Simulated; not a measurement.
Reactions of C$_{2}$H$_{7}$NSSi (`C=CS[SiH2]N`).

Computed with an electronic-structure code on PBE0-D4/def2-TZVP structures; ΔE is electronic, products minus reactants. CCSD(T)/CBS is the MP2 limit (def2-TZVPP, def2-QZVPP) plus CCSD(T) − MP2 in def2-TZVPP, frozen cores. This one scheme is used for every species. Double bonds are as drawn, so ΔE can hold a change between cis and trans. Functionals use def2-TZVPP. For Ge, Se outer-core shells are correlated without core-valence functions, which leaves a few kJ/mol of doubt a bond. Scalar relativity is left out up to krypton. Each species was taken in one conformer, which may not be the lowest.

```
                                                     reaction  CCSD/CBS(def2) (eV)  PBE-D4 (eV)  B2PLYP (eV)  MP2/CBS(def2) (eV)
                              `C=CS[SiH2]N` → `C/N=C\[SiH2]S`                 1.12         0.98         1.09                1.23
               `C=CS[SiH2]N` + H₂Se → `N[SiH2][SeH]` + `C=CS`                -0.04        -0.02        -0.03               -0.02
   `C=CS[SiH2]N` + `[SH][GeH3]` → `N[SiH2][S][GeH3]` + `C=CS`                -0.06        -0.04        -0.03               -0.06
        `C=CS[SiH2]N` + `C[SiH3]` → `N[SiH2][SiH3]` + `C=CSC`                 1.23         1.09         1.22                1.34
                      `C=CS[SiH2]N` + H₂ → `C=CS[SiH3]` + NH₃                 0.36         0.39         0.37                0.48
                            `C=CS[SiH2]N` → `C=CS` + `N[SiH]`                 2.30         2.27         2.21                2.55
                              `C=CS[SiH2]N` → `C=C(N)S[SiH3]`                 1.03         0.84         0.99                1.02
  `C=CS[SiH2]N` + `N[SiH2]C=O` → `N[SiH2][SiH2]N` + `C=CSC=O`                 0.55         0.21         0.44                0.54
                                `C=CS[SiH2]N` → `C=NCS[SiH3]`                 1.43         1.32         1.39                1.50
`C=CS[SiH2]N` + `C=N[SiH2]N` → `C=CS[SiH3]` + `N/C=N/[SiH2]N`                 0.47         0.22         0.36                0.44
```

(1) Give the CCSD(T)/CBS values in the same order. (An estimate is asked.)

Largest T1 diagnostic: 0.016, for `C=CSC=O`.

## Answers

(1) The calculation gave: 1.11, -0.02, -0.06, 1.23, 0.40, 2.33, 1.01, 0.50, 1.42, 0.45 eV.

Wall-clock times of runs on species here (2 to 12 atoms): PBE-D4/def2-TZVPP single point (21 runs), 0.1 to 10 s each on 2 to 4 threads; CCSD(T)/def2-QZVPP single point (6 runs), 0.15 s to 5.6 min each on 2 to 4 threads, plus one NVIDIA H100 GPU for one of the runs; PBE0-D4/def2-TZVP relaxation (21 runs), 0.15 s to 3.9 min each on 2 to 4 threads; PBE0-D4/def2-TZVP vibrational analysis (17 runs), 0.15 s to 6.4 min each on 2 to 4 threads. They ran on various AMD EPYC, Arm Neoverse and Intel Xeon processors (where recorded). Some hosts and some GPUs were shared, so the times are rough. The program was a development build.
